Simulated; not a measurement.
U2+, 90 electrons, occupied as [Rn] 5f3.75 6f0.25 (fractional occupations, a model configuration).

All-electron calculation, scalar-relativistic Kohn-Sham, PBE, spin-unpolarised, spherical densities, finite nucleus; Fermi nuclear charge, rms radius 5.8571 fm. Program: a radial shooting solver on a logarithmic mesh with Libxc functionals.

Energy parts (eV):
part                       energy
total                  -760848.43
kinetic                 893508.48
electron-nucleus      -1923804.49
Hartree                 282276.19
exchange-correlation    -12828.61

Orbitals (lengths in bohr, moments of r in powers of bohr; r(max) is where P^2 peaks; r(90%) holds 90 % of the orbital's charge):
orbital  occ.  eigenvalue (eV)  r(90%)    r(max)      <r>
1s          2        -115930.9  0.0253  0.008131  0.01366
2s          2        -21688.18  0.0896   0.04832  0.05733
2p          6        -18034.65  0.0874   0.04127  0.05340
3s          2        -5484.377   0.217    0.1367   0.1479
3p          6        -4469.421   0.228    0.1395   0.1521
3d         10        -3585.366   0.214    0.1140   0.1383
4s          2        -1405.598   0.458    0.3045   0.3203
4p          6        -1073.825   0.498    0.3254   0.3449
4d         10        -738.7700   0.529    0.3285   0.3580
4f         14        -383.6073   0.550    0.2855   0.3546
5s          2        -320.5856   0.942    0.6334   0.6676
5p          6        -218.1326    1.07    0.7038   0.7518
5d         10        -110.0629    1.29    0.7969   0.8853
6s          2         -59.8684    2.10     1.356    1.482
6p          6         -35.7259    2.63     1.625    1.824
5f       3.75         -15.2022    2.47     1.072    1.505
7s          0         -15.0590    5.08     3.241    3.570
6d          0         -14.1906    4.20     2.317    2.801
6f       0.25          -4.9710    10.1     6.419    6.992

The highest occupied level is 6f at -4.971 eV. The configuration is held as typed, so some empty levels lie below it. Summed over all electrons, <r^2> = 70.31 bohr^2, which gives a Langevin (diamagnetic) susceptibility term of -55.7 x 10^-6 cm^3/mol. The density falls to 0.001 e/bohr^3 at r = 3.82 bohr. The electron density at the nucleus is 6.766e+06 e/bohr^3 (large components only).

Run time: the run behind this took 0.36 s (wall time) on one thread (processor not recorded).
